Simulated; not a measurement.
Q: Excited configurations of the thorium ion Th3+: one electron is placed in a higher orbital outside [Rn]. The ground configuration is [Rn] 5f1. Calculated with a radial shooting solver on a logarithmic mesh with Libxc functionals: scalar-relativistic Kohn-Sham, LDA (Slater exchange, Perdew-Wang correlation), spin-polarised, spherical densities, point nucleus; open shells are filled with parallel spins first (spin-orbit coupling, left out, can overturn this in heavy ions). Excitation = E - E(ground); binding = E(ion) - E, where the ion is the core of charge +4; n* = 4/sqrt(2 binding) in atomic units, and the quantum defect is n - n*.

outer orbital  excitation (eV)  binding (eV)     n*  quantum defect  eigenvalue (eV)  <r> (bohr)
6d                       2.175        27.493  2.814           3.186          -23.356       2.572
6f                      16.278        13.390  4.032           1.968          -11.439       4.705
7s                       3.210        26.457  2.868           4.132          -23.436       3.283
7p                       9.159        20.509  3.258           3.742          -18.149       3.962
7d                      15.501        14.167  3.920           3.080          -12.511       5.306

Estimate the row for 7f.

A: excitation (eV) 20.911; binding (eV) 8.756; n* 4.986; quantum defect 2.014; eigenvalue (eV) -7.683; <r> (bohr) 8.087. The Delta-SCF ionisation energy is 29.667 eV (NIST Atomic Spectra Database: 28.65 eV, measured). Self-interaction in the functional shifts the binding energies and quantum defects, so they are the method's values and not measured ones. Open shells are spherical and high-spin; term and fine-structure splittings are not resolved. Spin-orbit splitting is averaged out at the scalar-relativistic level.

Run times: 8 timed runs behind this needed 0.35 to 0.38 s of wall time each (median 0.38 s), on one thread (processor not recorded).
